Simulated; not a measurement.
One geometry of mer-Ir(salicylaldiminate)3 (C21H18IrN3O3), several levels of theory.

```yaml
crystal:
  periodic: [false, false, false]
  atoms:
    - {symbol: C, position_ang: [1.255415, -0.012273, 2.829653]}
    - {symbol: C, position_ang: [0.988688, -0.009448, 4.235679]}
    - {symbol: C, position_ang: [2.009564, 0.019626, 5.175169]}
    - {symbol: C, position_ang: [3.369164, 0.048799, 4.774277]}
    - {symbol: C, position_ang: [3.663987, 0.049622, 3.419804]}
    - {symbol: C, position_ang: [2.647351, 0.020465, 2.416716]}
    - {symbol: C, position_ang: [3.087895, 0.018726, 1.050549]}
    - {symbol: C, position_ang: [-2.519964, 0.944903, -0.031821]}
    - {symbol: C, position_ang: [-3.925650, 0.675493, -0.078771]}
    - {symbol: C, position_ang: [-4.866692, 1.694718, -0.072018]}
    - {symbol: C, position_ang: [-4.469928, 3.055152, -0.019079]}
    - {symbol: C, position_ang: [-3.116467, 3.351990, 0.023348]}
    - {symbol: C, position_ang: [-2.113467, 2.336077, 0.016586]}
    - {symbol: C, position_ang: [-0.749071, 2.771759, 0.053013]}
    - {symbol: C, position_ang: [0.292568, -0.964493, -2.823002]}
    - {symbol: C, position_ang: [0.311231, -0.700019, -4.228706]}
    - {symbol: C, position_ang: [0.251818, -1.720665, -5.167747]}
    - {symbol: C, position_ang: [0.168588, -3.076660, -4.765206]}
    - {symbol: C, position_ang: [0.147440, -3.367321, -3.409436]}
    - {symbol: C, position_ang: [0.209906, -2.351370, -2.409329]}
    - {symbol: C, position_ang: [0.180747, -2.789157, -1.041394]}
    - {symbol: Ir, position_ang: [0.326609, -0.009297, 0.002429]}
    - {symbol: N, position_ang: [2.316113, 0.001260, -0.009646]}
    - {symbol: N, position_ang: [0.318098, 2.011925, 0.039518]}
    - {symbol: N, position_ang: [0.250141, -2.022296, 0.014321]}
    - {symbol: O, position_ang: [0.217610, -0.053443, 2.034544]}
    - {symbol: O, position_ang: [-1.718585, -0.082493, -0.030857]}
    - {symbol: O, position_ang: [0.361425, 0.075998, -2.030046]}
    - {symbol: H, position_ang: [-0.069143, -0.030594, 4.534918]}
    - {symbol: H, position_ang: [1.755958, 0.020715, 6.247104]}
    - {symbol: H, position_ang: [4.173467, 0.070576, 5.523545]}
    - {symbol: H, position_ang: [4.714396, 0.072277, 3.086053]}
    - {symbol: H, position_ang: [4.182452, 0.032637, 0.886297]}
    - {symbol: H, position_ang: [2.796078, -0.002401, -0.920244]}
    - {symbol: H, position_ang: [-4.222862, -0.382316, -0.118336]}
    - {symbol: H, position_ang: [-5.938026, 1.440039, -0.107784]}
    - {symbol: H, position_ang: [-5.221510, 3.857631, -0.013183]}
    - {symbol: H, position_ang: [-2.784777, 4.402723, 0.062510]}
    - {symbol: H, position_ang: [-0.591913, 3.867045, 0.092961]}
    - {symbol: H, position_ang: [1.210868, 2.518094, 0.071104]}
    - {symbol: H, position_ang: [0.369825, 0.355718, -4.530836]}
    - {symbol: H, position_ang: [0.266183, -1.468567, -6.239987]}
    - {symbol: H, position_ang: [0.117937, -3.881261, -5.512717]}
    - {symbol: H, position_ang: [0.078854, -4.414854, -3.072855]}
    - {symbol: H, position_ang: [0.090436, -3.880988, -0.881702]}
    - {symbol: H, position_ang: [0.177239, -2.494061, 0.924623]}
basis:
  gaussian: {orbitals: def2-SVP, fitting: {mean_field: def2-universal-jkfit}, initial_orbitals: start.molden}
hamiltonian: {xc: pbe, dispersion: d4}
scf: {omitted_lower_state_checks: [starts]}
output: {orbitals: {seedname: orbitals}}
```

The file start.molden holds the orbitals of an earlier run on this structure, at another level or in another basis.

```sh
$ dft run in.yaml --threads 4 --pin off --events-out ev --progress --plain --max-ram 66560MiB --backend cuda --devices 0, --max-vram 37GiB
```

Output, abridged:

```
Functional definition: PBE
2588 factors; integrals over basis functions are off by at most 2.2e-1 eV
mean field evaluation 1: about -35462.4710 eV, gradient 2.7e1 eV
mean field evaluation 2: about -35463.6034 eV, gradient 1.2e0 eV
mean field evaluation 4: about -35463.6023 eV, gradient 1.2e-1 eV
mean field evaluation 8: about -35463.6023 eV, gradient 1.9e-5 eV
mean field -35463.60230187 eV, -1303.2633465007 hartree, gradient 1.9e-5 eV, S^2 0.000000; 0 other end points of the search recorded, 0 dependent functions left out
reference -35463.60237816 eV, -1303.2633493044 hartree; 103, 103 occupied and 397, 397 virtual orbitals, 2588 factors
Total energy: -35465.67998632 eV, -1303.3396999961 hartree
Checks for a lower state left out: starts
```

Hardware: 4 threads of AMD EPYC 7R13 on a shared host and a share (37 GiB) of an NVIDIA H100 80GB HBM3. Wall time 6.5 s, peak host memory 0.99 GiB.

As the first input, with `gaussian: {orbitals: def2-TZVP, fitting: {mean_field: def2-universal-jkfit}, initial_orbitals: start.molden}`, `hamiltonian: {xc: r2scan, dispersion: d4}` (abridged; 14 s):

```
Functional definition: r2SCAN
mean field -35520.74764508 eV, -1305.3633991293 hartree, gradient 2.7e-5 eV, S^2 0.000000
Total energy: -35521.36865666 eV, -1305.3862208838 hartree
Checks for a lower state left out: starts
```

Geometry: PBE-D4/def2-SVP.

In the def2 sets Ir takes a core potential; there is no spin–orbit coupling. Single mean-field runs in def2-SVP, def2-TZVP are fitted with def2-universal-jkfit. The restricted singlet is unstable towards broken spin symmetry in Hartree–Fock (as tested in another run); at PBE-D4/def2-SVP, r2SCAN-D4/def2-TZVP this wasn't settled.
